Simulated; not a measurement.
Reactions of `[SiH3][SiH2][TeH]`.

Computed with an electronic-structure code on PBE0-D4/def2-TZVP structures; ΔE is electronic, products minus reactants. CCSD(T)/CBS adds triple-zeta CCSD(T) − MP2 to the extrapolated MP2 energy (def2 sets, frozen cores). This one scheme is used for every species. Functionals use def2-TZVPP. B3LYP here is the variant with VWN-RPA as its local correlation; programs differ in this. Elements past krypton have def2 core potentials. For Ge, Te outer-core shells are correlated without core-valence functions, which leaves a few kJ/mol of doubt a bond. Scalar relativity is left out up to krypton. Each species was taken in one conformer, which may not be the lowest.

```json
{"reaction": "`[SiH3][SiH2][TeH]` + `[OH][GeH]` → `[SiH3][O][GeH]` + `[SiH3][TeH]`", "CCSD(T)/CBS(def2) (kJ/mol)": "?"}
{"reaction": "`[SiH3][SiH2][TeH]` + H₂O → `O[SiH2][TeH]` + SiH₄", "CCSD(T)/CBS(def2) (kJ/mol)": "-83"}
{"reaction": "`[SiH3][SiH2][TeH]` + `O[SiH](Cl)Cl` → `O[Si]([SiH3])(Cl)Cl` + `[SiH3][TeH]`", "CCSD(T)/CBS(def2) (kJ/mol)": "9"}
{"reaction": "`[SiH3][SiH2][TeH]` + `OBO` → `OB(O)[TeH]` + `[SiH3][SiH3]`", "CCSD(T)/CBS(def2) (kJ/mol)": "34"}
{"reaction": "`[SiH3][SiH2][TeH]` + H₂ → `[SiH3][TeH]` + SiH₄", "CCSD(T)/CBS(def2) (kJ/mol)": "?"}
{"reaction": "`[SiH3][SiH2][TeH]` + `O[SiH2]F` → `F[SiH2]O[SiH2][SiH3]` + H₂Te", "CCSD(T)/CBS(def2) (kJ/mol)": "-30"}
{"reaction": "`[SiH3][SiH2][TeH]` + `CCF` → `CC(F)[TeH]` + `[SiH3][SiH3]`", "CCSD(T)/CBS(def2) (kJ/mol)": "107"}
```

Task: Fill in the missing values. (Best estimate.)

Result: Computed: `[SiH3][SiH2][TeH]` + `[OH][GeH]` → `[SiH3][O][GeH]` + `[SiH3][TeH]`: -84.3 kJ/mol; `[SiH3][SiH2][TeH]` + H₂ → `[SiH3][TeH]` + SiH₄: -12.6 kJ/mol.

Largest T1 diagnostic: 0.016, for `[OH][GeH]`.

Wall times of runs on species here (2 to 12 atoms): PBE0-D4/def2-TZVPP single point (18 runs), 0.05 to 8.5 s each; PBE0-D4/def2-TZVP vibrational analysis (15 runs), 0.15 s to 3.1 min each. They ran on 2 to 4 threads of various AMD EPYC, Arm Neoverse and Intel Xeon processors (where recorded). Some hosts were shared, so the times are rough. The program was a development build.
